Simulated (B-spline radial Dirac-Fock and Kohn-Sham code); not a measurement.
# Elastic electron scattering at 300 keV, W to Es

Model: relativistic (Dirac) partial waves in the static field of the Dirac-Fock atom with Furness-McCarthy exchange, without polarisation or absorption potentials. Program: a radial atomic solver. σ_tr1 and σ_tr2 weight the cross section with 1 − P₁ and 1 − P₂ of cos θ; "backward" is the share scattered beyond 90°.

```tsv
Z	element	σ (a₀²)	σ_tr1 (a₀²)	σ_tr2 (a₀²)	backward (%)	dσ/dΩ at 90° (a₀²/sr)
74	W	0.423	0.000851	0.00209	0.019	2.84e-05
75	Re	0.427	0.000875	0.00215	0.019	2.96e-05
76	Os	0.430	0.000899	0.00220	0.020	3.09e-05
77	Ir	0.433	0.000923	0.00225	0.021	3.22e-05
78	Pt	0.426	0.000948	0.00231	0.022	3.36e-05
79	Au	0.428	0.000973	0.00236	0.023	3.50e-05
80	Hg	0.440	0.000998	0.00241	0.024	3.64e-05
81	Tl	0.462	0.00102	0.00247	0.024	3.79e-05
82	Pb	0.479	0.00105	0.00252	0.024	3.95e-05
83	Bi	0.495	0.00108	0.00258	0.024	4.10e-05
84	Po	0.509	0.00110	0.00264	0.025	4.27e-05
85	At	0.521	0.00113	0.00269	0.025	4.43e-05
86	Rn	0.533	0.00116	0.00275	0.026	4.61e-05
87	Fr	0.580	0.00119	0.00281	0.025	4.78e-05
88	Ra	0.619	0.00122	0.00286	0.024	4.96e-05
89	Ac	0.642	0.00124	0.00292	0.024	5.15e-05
90	Th	0.660	0.00127	0.00298	0.024	5.34e-05
91	Pa	0.649	0.00130	0.00303	0.026	5.53e-05
92	U	0.650	0.00133	0.00309	0.027	5.73e-05
93	Np	0.650	0.00136	0.00315	0.028	5.94e-05
94	Pu	0.635	0.00139	0.00320	0.030	6.14e-05
95	Am	0.634	0.00142	0.00326	0.031	6.35e-05
96	Cm	0.648	0.00145	0.00332	0.032	6.57e-05
97	Bk	0.631	0.00148	0.00337	0.034	6.79e-05
98	Cf	0.629	0.00151	0.00343	0.036	7.01e-05
99	Es	0.627	0.00154	0.00348	0.037	7.24e-05
```

Values without a named source are computed, but for edge energies of neutral atoms, which are taken from tables.
